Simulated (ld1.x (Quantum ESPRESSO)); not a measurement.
## Building the ultrasoft potential for Lr (Z = 103) (PBEsol, scalar-relativistic).

Lr (Z = 103), ultrasoft, made with ld1.x (Quantum ESPRESSO) 7.5 (PBEsol, scalar-relativistic). Core [Xe] 4f14 5d10 6s2, reference 5f14 6p6 6d0 7s1.5 7p1.5. Waves: 7s (bound): rcut 2.65, rcutus 3.45 bohr; 7s channel at -0.15 Ry: rcut 2.65, rcutus 3.45 bohr; 6p (bound): rcut 1.95, rcutus 2.45 bohr; 7p (bound): rcut 1.95, rcutus 2.45 bohr; 6d (bound, empty): rcut 2.10, rcutus 2.70 bohr; 6d channel at 3.1 Ry: rcut 2.10, rcutus 2.70 bohr; 5f (bound): rcut 1.10, rcutus 1.30 bohr; 5f channel at -0.15 Ry: rcut 1.10, rcutus 1.30 bohr. Local part: all-electron potential smoothed inside 3.40 bohr (lloc = -2). Core correction: none. Augmentation charge: PSQ, inside the norm-conserving radii.

All-electron outer shells of the reference configuration (PBEsol, scalar-relativistic, ld1.x):

```
shell  level (eV)  outermost node (bohr)  outermost maximum (bohr)
   5d     -161.49                   0.36                      0.64
   6s      -74.77                   0.62                      1.07
   6p      -33.38                   0.72                      1.32
   5f      -15.31                   0.35                      0.76
   7s       -7.14                   1.40                      2.79
   6d       -3.66                   0.86                      1.99
   7p       -2.25                   1.83                      4.17
```

Q: Does the generator finish with these settings?

A: No. ld1.x (Quantum ESPRESSO) 7.5 stopped with "chargeps: negative rho": the spherical valence density built from the smooth waves and the augmentation charge turned negative at some radius.

Run time: the calculation behind this lasted 0.19 s of wall time on one thread (processor not recorded).
